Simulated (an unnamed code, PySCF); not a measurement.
Energy difference R1 + R2 → P1, each structure at its B3LYP-D3(BJ)/def2-SVP stationary point, reached from a drawn start (curvature not checked).
R1: Cl5Nb (SMILES [Cl][Nb]([Cl])([Cl])([Cl])[Cl]), charge 0, multiplicity 1.
P1: Cl5H3NNb (SMILES [NH3+][Nb-]([Cl])([Cl])([Cl])([Cl])[Cl]), charge 0, multiplicity 1.
R2: NH3 (SMILES N), charge 0, multiplicity 1.

P less R. No zero-point or thermal terms; no spin–orbit coupling.

Correlated levels freeze the cores.

Run with the unnamed code with Gaussian orbitals; PySCF for the D3/D4 terms. No computed number here is a measurement. Elements past Kr take the def2 small-core potentials, without spin–orbit coupling.

```
level                  reaction energy (kJ/mol)
---------------------  ------------------------
PBE-D3(BJ)/def2-TZVPP                    -112.4
PBE-D4/def2-TZVPP                        -111.4
B3LYP/def2-TZVPP                          -90.6
wB97M-V/def2-TZVPP                       -122.8
MP2/def2-TZVPP                           -120.0
MP2/def2-QZVPP                           -118.4
SCS-MP2/def2-QZVPP                       -110.7
CCSD(T)/def2-SVP                         -136.9
CCSD(T)/def2-TZVPP                            …
```

**Question.** Fill in the missing entries.

**Answer.** 
- CCSD(T)/def2-TZVPP, reaction energy (kJ/mol): -117.2
